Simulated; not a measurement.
Results of a calculation; reference values are marked as such.
Trend from Sc to Lr: ionisation energy by Delta-SCF between NIST ground configurations, and size. Code: a radial shooting solver on a logarithmic mesh with Libxc functionals. Model: scalar-relativistic Kohn-Sham, LDA (Slater exchange, Perdew-Wang correlation), spin-polarised, spherical densities, point nucleus; open shells are filled with parallel spins first (spin-orbit coupling, left out, can overturn this in heavy ions).

species      configuration  IE (eV)  NIST (eV)  kind  outermost  <r> outermost (bohr)
Sc            [Ar] 3d1 4s2    6.649      6.561  exp.         4s                  3.74
Lu       [Xe] 4f14 5d1 6s2    5.595      5.426  exp.         6s                  3.65
Lr       [Rn] 5f14 7s2 7p1    4.078       4.96  exp.         7p                  5.13

Reference values: NIST Atomic Spectra Database (exp. = measured, semi-emp. = semi-empirical, theory = theoretical value adopted there). Open shells are spherical and high-spin; term and fine-structure splittings are not resolved. Spin-orbit splitting is averaged out at the scalar-relativistic level.

Time and hardware: 6 timed runs behind this took 0.19 to 0.54 s of wall time each (median 0.43 s), on one thread (processor not recorded).
